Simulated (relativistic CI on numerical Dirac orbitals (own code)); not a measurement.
**Og⁵⁸⁺: sensitivity of the levels to the model**

Base calculation: Dirac-Coulomb-Breit CI, KLI orbitals optimised for each configuration, a model potential for QED, unscaled Slater integrals.

Configurations in the expansion (outside the closed core [Kr]): 4d¹⁰4f¹⁴, 4d¹⁰4f¹³5s, 4d¹⁰4f¹²5s², 4d¹⁰4f¹³5p, 4d¹⁰4f¹²5s5p, 4d⁹4f¹⁴5s, 4d⁹4f¹³5s², 4d¹⁰4f¹³5d, 4d¹⁰4f¹²5s5d, 4d¹⁰4f¹²5p², 4d⁹4f¹³5s5p, 4d⁹4f¹⁴5p, 4d¹⁰4f¹³5f, 4d¹⁰4f¹²5p5d, 4d⁸4f¹⁴5s², 4d¹⁰4f¹³6s. Levels of other configurations are missing.

Variants: (1) valence Slater integrals scaled by 0.9; (2) configuration mixing switched off. Shifts of the energy above 4d¹⁰4f¹⁴ ¹S0, in eV, for the lowest level and the first level of each name with at least 55 % of one term (blank where a level changes its place among those of its configuration and J or its character, or is not in the variant):

```
            Level     Base   Δ(1)   Δ(2)
     4d¹⁰4f¹⁴ ¹S0     0.00   0.00   0.00
  4d¹⁰4f¹³5s ³F°4   453.81  +0.09  +0.09
  4d¹⁰4f¹³5s ³F°2   504.61  +0.09  +0.20
   4d¹⁰4f¹³5p ³D3   580.38  +0.35  +0.24
   4d¹⁰4f¹³5p ³G3   631.34  +0.27  -0.09
  4d¹⁰4f¹²5s² ³H6   920.30  +0.80  +1.54
  4d¹⁰4f¹²5s² ³F4   922.58  +0.60  +1.69
  4d¹⁰4f¹²5s² ³H5   970.03  +0.92  +1.54
  4d¹⁰4f¹²5s² ³F3   973.91  +0.59  +1.70
  4d¹⁰4f¹²5s² ³P2   981.87  -0.16  +1.94
  4d¹⁰4f¹²5s² ¹I6   983.16  -0.47  +1.62
  4d¹⁰4f¹²5s² ³P1   987.28  -0.65  +2.10
   4d¹⁰4f¹³5p ³G5   989.06  +0.10  -0.09
   4d¹⁰4f¹³5p ³F4   994.02  -0.38  -0.10
  4d¹⁰4f¹²5s² ³H4  1022.48  +0.80  +1.59
   4d¹⁰4f¹³5p ³D1  1036.97  +0.50  +0.99
    4d⁹4f¹⁴5s ³D3  1038.65  -0.09  -0.93
4d¹⁰4f¹²5s5p ³P°0  1060.73  -0.91  +0.01
```

At this charge energies of transitions that change n are usually good to better than 1 %, and those within a shell (Δn = 0) to a few per cent.

Ionisation energy from the two ground configurations alone: base 3695.42 eV.

LS names give the leading component of a level, which can be under half, so a name can repeat, a term be missing and a line seem to break the LS rules.

Cost: 3 timed runs behind this took 2.1 s of wall time each, on one thread (processor not recorded).
